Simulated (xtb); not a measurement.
F3Zr (SMILES [F][Zr+]([F])[F]), charge +1, singlet, geometry from GFN2-xTB (such geometries of metal compounds can be far from the true shape) (the multiplicity is a formal guess). Base run: GFN1-xTB run with xtb.

Input for xtb:
```
$ xtb mol.xyz --gfn 1 --chrg 1 --uhf 0 --json

# file mol.xyz
4

Zr     0.02000427     0.26414978     0.08294750
F      1.66513418    -0.48457307    -0.23468234
F     -0.80901794    -0.79026402     1.33548922
F     -0.94502410     0.10083807    -1.46946243
```

The base run was repeated with changes; each row names its change, and settings that it needs were set with it.

```json
[
 {"change": "base", "ΔE vs base (kcal/mol)": "0.000", "SCF cycles": "10"},
 {"change": "charge = 2; multiplicity = 4", "ΔE vs base (kcal/mol)": "669.0", "SCF cycles": "11"},
 {"change": "charge = 1; multiplicity = 3", "ΔE vs base (kcal/mol)": "99.5", "SCF cycles": "10"},
 {"change": "charge = 1; multiplicity = 5", "ΔE vs base (kcal/mol)": "257.4", "SCF cycles": "11"},
 {"change": "charge = 3; multiplicity = 1", "ΔE vs base (kcal/mol)": "1289.1", "SCF cycles": "12"},
 {"change": "charge = 0; multiplicity = 2", "ΔE vs base (kcal/mol)": "-291.0", "SCF cycles": "8"},
 {"change": "charge = 2; multiplicity = 2", "ΔE vs base (kcal/mol)": "552.1", "SCF cycles": "12"}
]
```

All states are at the same geometry, so the differences are vertical. In GFN-xTB differences between charges lack an empirical shift and aren't ionisation energies, and spin states lack spin polarisation.
